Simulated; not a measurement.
Reactions of `BNCCN`.

Calculated with an electronic-structure code (gas phase, PBE0-D4/def2-TZVP geometries, no zero-point term in ΔE). CCSD(T)/CBS adds triple-zeta CCSD(T) − MP2 to the extrapolated MP2 energy (def2 sets, frozen cores). This one scheme is used for every species, atoms too. DFT in def2-TZVPP. Open shells (•) are unrestricted, without spin–orbit coupling. Spin–orbit coupling would lower the free atoms: a little for B, C. def2 core potentials past Kr. For Se, Te outer-core shells are correlated without core-valence functions, so the limit isn't a true one: a few kJ/mol of doubt a bond, and 10 to 20 or more in all where bonds break to atoms. Scalar relativity is left out up to krypton. One conformer a species, not always the lowest.

```
                                                   reaction  CCSD/CBS(def2) (kcal/mol)  PBE0-D4 (kcal/mol)  CCSD(T)/CBS(def2) (kcal/mol)
                                        `BNCCN` → `CN(C)BN`                      -28.7               -29.2                         -28.7
                       `BNCCN` + H₂Te → `BNC[TeH]` + CH₃NH₂                        3.3                 3.7                           2.7
                        `BNCCN` + ethanol → `BOCC` + `NCCN`                        2.4                 3.7                           2.6
                              `BNCCN` + H₂ → `BNC` + CH₃NH₂                      -10.3                -9.5                          -9.1
                          `BNCCN` → B• + 2 C• + 9 H• + 2 N•                     1234.7              1260.4                        1251.2
                        `BNCCN` + `N#CO` → `BOC#N` + `NCCN`                        8.1                10.8                           8.7
                         `BNCCN` + H₂Se → `NC[SeH]` + `BNC`                        6.2                 5.9                           6.0
    `BNCCN` + `OB[SiH2][AlH2]` → `BOB[SiH2][AlH2]` + `NCCN`                       11.4                12.1                          11.8
`BNCCN` + `Cl[SiH]1N[SiH2]1` → `BN1[SiH2][SiH]1Cl` + `NCCN`                       11.1                11.7                          11.2
                          `BNCCN` + `C=N` → `BN=C` + `NCCN`                       11.0                 8.4                          10.9
```

Largest T1 diagnostic: 0.017, for `BOB[SiH2][AlH2]`.

Wall times of runs on species here (2 to 14 atoms): PBE0-D4/def2-TZVPP single point (20 runs), 0.05 to 3.7 s each; PBE0-D4/def2-TZVP relaxation (20 runs), 0.15 s to 2.9 min each; CCSD(T)/def2-TZVPP single point (20 runs), 0.1 s to 4.2 min each; PBE0-D4/def2-TZVP vibrational analysis (18 runs), 0.15 s to 3 min each. They ran on 2 to 4 threads of various AMD EPYC and Arm Neoverse processors (where recorded). Some hosts were shared, and the program was a development build.
